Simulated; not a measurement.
Values are calculated unless marked as measured or tabulated.
Coulomb parameter of the 5f shell of the californium ion Cf2+ in the model configuration [Rn] 5f9 6d1, as a second difference U = [E(n + 0.25) + E(n - 0.25) - 2 E(n)] / (0.25)^2 with all orbitals relaxed. "Bare": the charge of the atom changes with n. "Screened": the 6d shell takes up the change at fixed total charge, which measures U(5f,5f) + U(6d,6d) - 2 U(5f,6d). Level of theory: Dirac Kohn-Sham, PBEsol, spin-unpolarised, spherical densities, finite nucleus; open shells are shared between the two j in proportion to 2j + 1; Fermi nuclear charge, rms radius 5.84 fm (estimated from 0.836 A^(1/3) + 0.57 fm) (a radial shooting solver on a logarithmic mesh with Libxc functionals).

[
 {"case": "start", "configuration": "[Rn] 5f9 6d1", "E - E(n) (eV)": "0.000"},
 {"case": "bare +0.25", "configuration": "[Rn] 5f9.25 6d1", "E - E(n) (eV)": "-5.148"},
 {"case": "bare -0.25", "configuration": "[Rn] 5f8.75 6d1", "E - E(n) (eV)": "6.016"},
 {"case": "screened +0.25", "configuration": "[Rn] 5f9.25 6d0.75", "E - E(n) (eV)": "-1.851"},
 {"case": "screened -0.25", "configuration": "[Rn] 5f8.75 6d1.25", "E - E(n) (eV)": "2.027"}
]

U(bare) = 13.888 eV, U(screened by 6d) = 2.810 eV.

Run times: 5 timed runs behind this needed 0.28 s of wall time each, on one thread (processor not recorded).
